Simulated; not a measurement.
Results at the PBE0-D4/def2-TZVP geometry: LUMO energy (PBE/def2-TZVPP) -0.71 eV; HOMO energy (B3LYP/def2-TZVPP) -8.33 eV; HOMO energy (PBE0/def2-TZVPP) -8.56 eV.

Each molecule was computed in one conformer, which needn't be the lowest.

Q: Which molecule gave them?
A. `BCC(N)F`
B. `OCBBCl`
C. `B[SiH2][SiH](C)N`
D. `CBNCF`

A: D. The others give `OCBBCl`: -2.33, -7.32, -7.51; `BCC(N)F`: -2.40, -7.61, -7.86; `B[SiH2][SiH](C)N`: -3.12, -6.58, -6.77.

B3LYP here is the variant with VWN-RPA as its local correlation; programs differ in this.

Wall times of runs on species here: PBE0-D4/def2-TZVP relaxation (4 runs), 20 to 27 s each. They ran on 4 threads of various AMD EPYC and Arm Neoverse processors. Shared hosts; development build.
